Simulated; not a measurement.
Program: an electronic-structure code. Geometries: PBE0-D4/def2-TZVP. ΔE: electronic, gas phase. CBS: MP2 limit from def2 TZ/QZ plus the TZ coupled-cluster correction, frozen cores. DFT in def2-TZVPP. For Ge outer-core shells are correlated without core-valence functions, which leaves a few kJ/mol of doubt a bond. Scalar relativity is left out up to krypton. One conformer a species, not always the lowest.

Reaction (germylene loss): `C=C[N]([GeH3])[SiH2]Cl` → `C=CN[SiH2]Cl` + `[GeH2]`

CCSD(T)/CBS gives +182.7 kJ/mol.

**Question.** Another level gave +166.8 kJ/mol. Which?
A. SCS-MP2/def2-TZVPP
B. PBE0/def2-TZVPP
C. MP2/def2-TZVPP
D. PBE0-D4/def2-TZVPP

**Answer.** B. PBE0 166.8, SCS-MP2/def2-TZVPP 190.6, PBE0-D4 179.5, MP2/def2-TZVPP 207.7 kJ/mol.

Largest T1 diagnostic among the species: 0.012.

The D4 term adds +23.1 kJ/mol with B3LYP and +12.7 kJ/mol with PBE0; it sums over pairs of atoms, weighted by their polarisabilities, and B3LYP, whose exchange is more repulsive, gets the larger term. From PBE to PBE0 (25 % exact exchange), in def2-TZVPP and without D4, ΔE moves by +11.5 kJ/mol.

B3LYP here is the variant with VWN-RPA as its local correlation; programs differ in this.

CCSD(T)/CBS has its own doubt, a few kJ/mol and more with outer-core shells, so smaller differences from it don't rank the levels.

Wall times of runs on species here (3 to 14 atoms): PBE0-D4/def2-TZVPP single point (3 runs), 0.55 to 9 s each on 2 to 4 threads, plus one NVIDIA H100 GPU for one of the runs; PBE0-D4/def2-TZVP vibrational analysis (2 runs), 3 to 85 s each on 2 to 4 threads. The processor was AMD EPYC 7R13 (where recorded). Some hosts and some GPUs were shared, and the program was a development build.
